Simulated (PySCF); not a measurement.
CBr3, charge +3, singlet, geometry from GFN2-xTB of the parent state (a state made from the parent by changing its charge); DF-M062X/def2-SVP (PySCF).

The PySCF input:
```python
from pyscf import gto, scf, dft

mol = gto.M(
    atom='''
Br   -0.89420503    1.58532861    0.04894498
C     0.00008981   -0.00042773    0.01522418
Br   -0.92646503   -1.56696295   -0.03942971
Br    1.82065466   -0.01829233   -0.01212513
''',
    basis='def2-svp',
    charge=3,
    verbose=4,
)

mf = dft.RKS(mol)
mf.xc = 'm062x'
mf = mf.density_fit(auxbasis='def2-universal-jkfit')
mf.kernel()
```

Question: What does PySCF print? Leave out banner, timings and long lists.

Answer: 
```
PySCF version 2.14.0

[INPUT] verbose = 4
[INPUT] num. atoms = 4
[INPUT] num. electrons = 108
[INPUT] charge = 3
[INPUT] spin (= nelec alpha-beta = 2S) = 0
[INPUT] symmetry False subgroup None
[INPUT] Mole.unit = angstrom
[INPUT] Symbol           X                Y                Z      unit          X                Y                Z       unit  Magmom
[INPUT]  1 Br    -0.894205030000   1.585328610000   0.048944980000 AA   -1.689802605908   2.995836890337   0.092492607372 Bohr   0.0
[INPUT]  2 C      0.000089810000  -0.000427730000   0.015224180000 AA    0.000169716303  -0.000808292555   0.028769530671 Bohr   0.0
[INPUT]  3 Br    -0.926465030000  -1.566962950000  -0.039429710000 AA   -1.750765170687  -2.961130822841  -0.074511353071 Bohr   0.0
[INPUT]  4 Br     1.820654660000  -0.018292330000  -0.012125130000 AA    3.440538674813  -0.034567493880  -0.022913174925 Bohr   0.0

nuclear repulsion = 799.740473528822
number of shells = 42
number of NR pGTOs = 246
number of NR cGTOs = 110
basis = def2-svp
ecp = {}

******** <class 'pyscf.df.df_jk.DFRKS'> ********
method = DFRKS
initial guess = minao
damping factor = 0
level_shift factor = 0
DIIS = <class 'pyscf.scf.diis.CDIIS'>
diis_start_cycle = 1
diis_space = 8
diis_damp = 0
SCF conv_tol = 1e-09
SCF conv_tol_grad = None
SCF max_cycles = 50
direct_scf = False
XC library pyscf.dft.libxc version 7.1.2
    S. Lehtola, C. Steigemann, M. J. T. Oliveira, and M. A. L. Marques,  SoftwareX 7, 1–5 (2018)
XC functionals = m062x
    Y. Zhao and D. G. Truhlar,  Theor. Chem. Acc. 120, 215 (2008)
    Y. Zhao and D. G. Truhlar,  Theor. Chem. Acc. 120, 215 (2008)
radial grids:
    Treutler-Ahlrichs [JCP 102, 346 (1995); DOI:10.1063/1.469408] (M4) radial grids

becke partition: Becke, JCP 88, 2547 (1988); DOI:10.1063/1.454033
pruning grids: <function nwchem_prune>
grids dens level: 3
symmetrized grids: False
atomic radii adjust function: <function treutler_atomic_radii_adjust>
small_rho_cutoff = 0
Set gradient conv threshold to 3.16228e-05
Initial guess from minao.
tot grids = 75392
******** <class 'pyscf.df.df.DF'> ********
auxbasis = def2-universal-jkfit
init E= -7757.09527800721
  HOMO = -0.362172801539348  LUMO = -0.324116917142288  gap/eV = 1.03555
cycle= 1 E= -7757.55805265535  delta_E= -0.463  |g|= 0.993  |ddm|= 2.94
  HOMO = -1.13530792741346  LUMO = -1.00715718964863  gap/eV = 3.48716
cycle= 2 E= -7757.09010176681  delta_E= 0.468  |g|= 1.79  |ddm|= 2.68
  HOMO = -1.07724976470445  LUMO = -0.958352998608958  gap/eV = 3.23535
cycle= 3 E= -7757.86526023468  delta_E= -0.775  |g|= 0.188  |ddm|= 1.52
  HOMO = -1.04190996947357  LUMO = -0.92051504471008  gap/eV = 3.30332
cycle= 4 E= -7757.86932641674  delta_E= -0.00407  |g|= 0.0692  |ddm|= 0.208
  HOMO = -1.03887534734292  LUMO = -0.91754179149098  gap/eV = 3.30165
cycle= 5 E= -7757.86997093154  delta_E= -0.000645  |g|= 0.00707  |ddm|= 0.0445
  HOMO = -1.03942497406097  LUMO = -0.9181504866261  gap/eV = 3.30005
cycle= 6 E= -7757.86998414551  delta_E= -1.32e-05  |g|= 0.000999  |ddm|= 0.00894
  HOMO = -1.03933174975896  LUMO = -0.918122369116615  gap/eV = 3.29828
cycle= 7 E= -7757.86998402754  delta_E= 1.18e-07  |g|= 0.0012  |ddm|= 0.00308
  HOMO = -1.03939122288965  LUMO = -0.91811972426687  gap/eV = 3.29997
cycle= 8 E= -7757.86998449107  delta_E= -4.64e-07  |g|= 0.000336  |ddm|= 0.0021
  HOMO = -1.03938995171644  LUMO = -0.918117336931355  gap/eV = 3.30000
cycle= 9 E= -7757.86998453178  delta_E= -4.07e-08  |g|= 3.39e-05  |ddm|= 0.000505
  HOMO = -1.03939036573686  LUMO = -0.918119128711694  gap/eV = 3.29996
cycle= 10 E= -7757.86998453224  delta_E= -4.62e-10  |g|= 5.04e-06  |ddm|= 6.26e-05
  HOMO = -1.03939015651348  LUMO = -0.918119494687555  gap/eV = 3.29994
Extra cycle  E= -7757.86998453232  delta_E= -7.82e-11  |g|= 5.05e-06  |ddm|= 3.21e-05
converged SCF energy = -7757.86998453232
```
